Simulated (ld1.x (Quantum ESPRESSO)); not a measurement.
# rhenium (Re): PAW pseudisation with revPBE, scalar-relativistic reference atom.

```json
{
  "Element": "Re",
  "Generator": "ld1.x (Quantum ESPRESSO) 7.5",
  "Type": "PAW",
  "Functional": "revPBE",
  "Relativity": "scalar-relativistic",
  "Frozen core": "[Kr] 4d10 4f14",
  "Valence charge": "15",
  "Reference configuration": "5s2 5p6 5d5 6s2 6p0",
  "Partial waves": "5s (bound): rcut 1.70, rcutus 2.00 bohr; 6s (bound): rcut 1.70, rcutus 2.00 bohr; 5p (bound): rcut 2.20, rcutus 2.35 bohr; 6p (bound, empty): rcut 2.20, rcutus 2.35 bohr; 5d (bound): rcut 2.10, rcutus 2.80 bohr; 5d channel at 0.65 Ry: rcut 2.10, rcutus 2.80 bohr",
  "Local potential": "all-electron potential smoothed inside 1.70 bohr (lloc = -1)",
  "Core correction": "a·sin(br)/r model core, default radius (ld1.x builds one for every PAW set, though the input has nlcc=.false.)",
  "Augmentation charge": "BESSEL, radius 1.65 bohr"
}
```

**Question.** Does the generator finish with these settings?

**Answer.** Yes, a potential is produced and its reference levels are reproduced.

**Question.** Is the overlap operator S = 1 + Σ q|β⟩⟨β| positive definite (Bessel basis up to 400 Ry)?

**Answer.** No: its lowest eigenvalue is -14.019, in the d channel, so the generalised eigenproblem breaks down once the basis is large enough.

Test run stopped at test 1 of 7 (negative norm?).

The ghost test of this file was not conclusive. Its overlap operator is not positive definite in a basis up to 400 Ry (lowest eigenvalue p -0.49, d -14.02), so the file is unfit for use: the generalised eigenproblem breaks down once the basis is large enough, and its test numbers describe a broken file.

The run behind this needed 1.8 s of wall time on one thread (processor not recorded).
